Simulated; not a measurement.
At LXXIV, 12 electrons, occupied as [Ne] 3s2. Method: Dirac Kohn-Sham, PBE, spin-unpolarised, spherical densities, point nucleus; computed with a radial shooting solver on a logarithmic mesh with Libxc functionals.

Normalised radial functions P(r) = r R(r) (large component), r in bohr:

```
   r/bohr * 2p1/2, o 3p1/2, + 3p3/2 (the largest magnitude, 4.1, reaches the edge; | marks zero, & curves that meet)
0.0009127                             &*
 0.001124                             +&
 0.001395                             +&
 0.001731                             +&
 0.002148                             +o*
 0.002666                             +o*
 0.003283                             |+o*
 0.004074                             |+o *
 0.005056                             |+ o *
 0.006275                             | +o  *
 0.007788                             | + o   *
 0.009589                             |  +  o   *
   0.0119                             |    + o     *
  0.01477                             |     + o       *
  0.01833                             |       + o        *
  0.02257                             |        + o          *
  0.02801                             |          +o            *
  0.03477                             |          o+              *
  0.04315                             |        o +               *
  0.05355                             |    o  +                *
  0.06593                           o |  +                 *
  0.08183                    o    +   |               *
   0.1016              o  +           |         *
    0.126          o +                |    *
   0.1564           &                 | *
   0.1926              +o             |*
    0.239                   + o       *
   0.2967                         +o  *
   0.3682                            &*
    0.457                             &
```

2p1/2: eigenvalue -23337 eV, 0 radial nodes, <r> = 0.0512 bohr, 90 % of the charge inside 0.0857 bohr. 3p1/2 (empty): eigenvalue -9602.0 eV, 1 radial node at r = 0.0629 bohr, <r> = 0.142 bohr, 90 % of the charge inside 0.213 bohr. 3p3/2 (empty): eigenvalue -8866.0 eV, 1 radial node at r = 0.0719 bohr, <r> = 0.155 bohr, 90 % of the charge inside 0.230 bohr.

The run behind this took 0.06 s (wall time) on one thread (processor not recorded).
